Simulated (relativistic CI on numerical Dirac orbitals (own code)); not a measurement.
Electric-dipole lines of Bk74+

Method of calculation: Dirac-Coulomb-Breit CI, KLI orbitals optimised for each configuration, model QED, unscaled Slater integrals (own radial code, finite nucleus).

Configurations in the expansion (outside the closed core [Ne]): 3s²3p⁶3d⁵, 3s²3p⁵3d⁶, 3s²3p⁴3d⁷, 3s3p⁶3d⁶, 3p⁶3d⁷, 3s3p⁵3d⁷, 3s²3p⁶3d⁴4s, 3s²3p⁶3d⁴4p, 3s²3p⁴3d⁶4s, 3s²3p⁵3d⁵4s, 3s²3p⁶3d⁴4f, 3s²3p⁶3d³4s², 3s3p⁶3d⁵4s. Levels of other configurations are missing.

```
λ vac (Å)                   Lower                    Upper   A (s⁻¹)  E lower (eV)  E upper (eV)
   15.842     3s²3p⁶3d⁵ ⁶S5/2 [2]    3s²3p⁵3d⁶ ⁴D°3/2 [76]  3.61e+12        237.33       1019.95
   15.859    3s²3p⁶3d⁵ ²H11/2 [4]    3s²3p⁵3d⁶ ²G°9/2 [83]  3.93e+12        252.18       1033.98
   15.859     3s²3p⁶3d⁵ ⁴G7/2 [3]    3s²3p⁵3d⁶ ²D°5/2 [82]  4.83e+12        252.11       1033.89
   15.905     3s²3p⁶3d⁵ ²G9/2 [6]    3s²3p⁵3d⁶ ²F°7/2 [84]  5.53e+12        262.13       1041.65
   15.912   3s²3p⁶3d⁵ ⁴G11/2 [12]   3s²3p⁵3d⁶ ²H°9/2 [121]  3.92e+12        499.21       1278.40
   15.977   3s²3p⁶3d⁵ ²I13/2 [15]  3s²3p⁵3d⁶ ²H°11/2 [124]  5.42e+12        504.88       1280.87
   15.993    3s²3p⁶3d⁵ ⁴G9/2 [14]   3s²3p⁵3d⁶ ²F°7/2 [120]  3.94e+12        502.68       1277.92
   15.994     3s²3p⁶3d⁵ ²D5/2 [1]    3s²3p⁵3d⁶ ²P°3/2 [40]  5.15e+12          0.00        775.20
   16.024     3s²3p⁶3d⁵ ²D5/2 [1]    3s²3p⁵3d⁶ ²D°5/2 [39]  5.96e+12          0.00        773.76
   16.063     3s²3p⁶3d⁵ ²G9/2 [6]    3s²3p⁵3d⁶ ²G°9/2 [83]  1.65e+12        262.13       1033.98
   16.203     3s²3p⁶3d⁵ ⁶S5/2 [2]    3s²3p⁵3d⁶ ²F°5/2 [67]  1.92e+12        237.33       1002.52
   16.259    3s²3p⁶3d⁵ ²H11/2 [4]   3s²3p⁵3d⁶ ²H°11/2 [74]  4.60e+12        252.18       1014.75
   16.260    3s²3p⁶3d⁵ ²H11/2 [4]    3s²3p⁵3d⁶ ²G°9/2 [73]  1.43e+12        252.18       1014.69
   16.306  3s²3p⁵3d⁶ ⁴G°11/2 [28]   3s²3p⁴3d⁷ ⁴G11/2 [143]  3.57e+12        694.21       1454.58
   16.475     3s²3p⁶3d⁵ ²G9/2 [6]    3s²3p⁵3d⁶ ²G°9/2 [73]  2.42e+12        262.13       1014.69
   16.501     3s²3p⁶3d⁵ ⁴G7/2 [3]    3s²3p⁵3d⁶ ⁴D°7/2 [68]  1.66e+12        252.11       1003.49
   16.565     3s²3p⁶3d⁵ ²F7/2 [8]    3s²3p⁵3d⁶ ²G°7/2 [77]  2.64e+12        274.57       1023.04
   16.652     3s²3p⁶3d⁵ ²D5/2 [1]    3s²3p⁵3d⁶ ⁴D°7/2 [33]  1.75e+12          0.00        744.55
   16.766   3s²3p⁶3d⁵ ⁴G11/2 [12]  3s²3p⁵3d⁶ ⁴G°11/2 [106]  2.38e+12        499.21       1238.69
   16.798   3s²3p⁶3d⁵ ²I13/2 [15]  3s²3p⁵3d⁶ ²I°13/2 [109]  2.59e+12        504.88       1242.96
```

Terms are leading LS components. Brackets give the number of a level in order of energy, since labels repeat. The list gives strong lines, with weight on those to low levels, without lines whose two gauges differ by over a factor of 2.5, among the lowest 200 of 2800 levels, so that lines to higher ones, which can be the strongest, are missing. Levels whose partners in the same complex of configurations lie outside the list can be far off, and so can their lines. Rates are taken at the computed energies, electric ones in the length gauge.

At this charge energies of transitions that change n are usually good to better than 1 %, and those within a shell (Δn = 0) to a few per cent.

LS names give the leading component of a level, which can be under half, so a name can repeat, a term be missing and a line seem to break the LS rules.

Cost: the calculation behind this took 2.3 s on one thread (processor not recorded).
